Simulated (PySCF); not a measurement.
C3H9O2Sn (SMILES C[CH](C)[Sn]([OH])[OH]), doublet, geometry from GFN2-xTB (such geometries of metal compounds can be far from the true shape) (the spin is typed, not shown lowest) (all electrons, no relativity).

Here is a job for PySCF.
```python
from pyscf import gto, scf, dft

mol = gto.Mole()
mol.atom = '''
    Sn    0.46403987    0.33198427    0.50852436
    C    -0.70988159   -1.04957052   -1.49925834
    C     0.01680332   -2.34141420   -1.65073718
    C    -0.72005664   -0.11512295   -2.65568922
    H    -1.64872954   -1.11420461   -0.95960904
    H    -0.53537796   -3.00084517   -2.33010456
    H     1.00949169   -2.19459737   -2.07462176
    H     0.10380565   -2.85988889   -0.69711222
    H    -1.03292017    0.87914020   -2.34272128
    H    -1.43699444   -0.45893251   -3.40944947
    H     0.25787270   -0.05422862   -3.12952546
    O    -0.75614554    1.97894213    0.37328599
    H    -1.35157038    2.11545931    1.10719208
    O    -0.48332448   -0.43753645    2.19838269
    H    -0.17300183   -1.20571507    2.67049305
'''
mol.basis = 'sto-3g'
mol.spin = 1
mol.verbose = 4
mol.build()

mf = dft.UKS(mol)
mf.xc = 'pbe0'
mf.disp = 'd4'
mf.kernel()
mf.analyze()
```

Q: What does this run give for the number of basis functions, nuclear repulsion energy, total energy, HOMO energy, <S^2>?

A: 
The number of basis functions is 61, the nuclear repulsion energy comes out as 581.4594 Eh and the total energy comes out as -6231.374563 Ha. The HOMO energy is -2.50 eV and the <S^2> is 0.779.

These values belong to the state on which the SCF converged, which isn't shown to be the lowest.
